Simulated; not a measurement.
Reaction (redistribution): `N#[C][GaH2]` + `[OH][GeH]([Cl])[CH2]Cl` → `N#[C][GaH][Cl]` + `[CH3][GeH]([OH])[Cl]`

Computed with an electronic-structure code on PBE0-D4/def2-TZVP structures; ΔE is electronic, products minus reactants. CCSD(T)/CBS is the MP2 limit (def2-TZVPP, def2-QZVPP) plus CCSD(T) − MP2 in def2-TZVPP, frozen cores. DFT in def2-TZVPP. For Ga, Ge outer-core shells are correlated without core-valence functions, which leaves a few kJ/mol of doubt a bond. Scalar relativity is left out up to krypton. Each species was taken in one conformer, which may not be the lowest.

`N#[C][GaH2]`:

```xyz
5

N    -1.971   -0.661    1.128
C    -1.010   -0.339    0.577
Ga    0.615    0.206   -0.352
H     0.761    1.726   -0.636
H     1.606   -0.932   -0.717
```

`[OH][GeH]([Cl])[CH2]Cl`:

Cartesian coordinates in Å:
```
O 1.574 -0.166 -1.198
Ge 0.695 -0.265 0.326
Cl 1.397 1.310 1.629
C -1.216 0.088 0.102
Cl -1.961 -1.216 -0.847
H 1.562 0.711 -1.590
H 1.028 -1.629 0.925
H -1.373 1.031 -0.420
H -1.707 0.136 1.073
```

`N#[C][GaH][Cl]`:

Cartesian coordinates in Å:
```
N -2.149 -1.138 0.051
C -1.115 -0.632 0.003
Ga 0.638 0.178 -0.107
Cl 0.791 2.035 0.908
H 1.835 -0.444 -0.855
```

`[CH3][GeH]([OH])[Cl]`:

Z-matrix (Å, degrees):
```
C
Ge 1 1.936
H 1 1.090 2 110.0
H 1 1.091 2 109.7 3 120.3
H 1 1.090 2 109.7 3 -119.6
O 2 1.770 1 112.1 3 179.9
Cl 2 2.165 1 107.0 3 61.9
H 2 1.530 1 116.5 3 -59.2
H 6 0.960 2 113.1 1 -65.0
```

Problem. Is it downhill or uphill in electronic energy at CCSD(T)/CBS, and by how much? (An estimate is asked.)

Solution. The program gave: Downhill: ΔE = -2.09 eV.

Problem. What do these levels give: PBE-D4, ωB97X-V, B2PLYP, PBE, MP2/def2-TZVPP, MP2/def2-QZVPP? (Best estimate.)

Solution. Computed: PBE-D4 -2.01, ωB97X-V -2.06, B2PLYP -2.12, PBE -2.02, MP2/def2-TZVPP -2.15, MP2/def2-QZVPP -2.14 eV.

Largest T1 diagnostic among the species: 0.014.

From PBE to PBE0 (25 % exact exchange), in def2-TZVPP and without D4, ΔE moves by −0.06 eV. In def2-TZVPP, CCSD(T) changes the Hartree–Fock value by +0.12 eV (the triples alone add +0.02 eV) and MP2 changes it by +0.07 eV.

Wall times of runs on species here (5 to 9 atoms): PBE-D4/def2-TZVPP single point (4 runs), 0.7 to 3.2 s each on 2 to 4 threads; wB97X-V/def2-TZVPP single point (4 runs), 2.1 to 11 s each on 2 to 4 threads; CCSD(T)/def2-QZVPP single point (2 runs), 6 to 86 s each on 2 to 4 threads, plus one NVIDIA H100 GPU for one of the runs; PBE0-D4/def2-TZVP vibrational analysis (3 runs), 18 s to 1.8 min each on 2 to 4 threads. They ran on Arm Neoverse V1 or Arm Neoverse V2 (where recorded). Some hosts and some GPUs were shared, so the times are rough. The program was a development build.
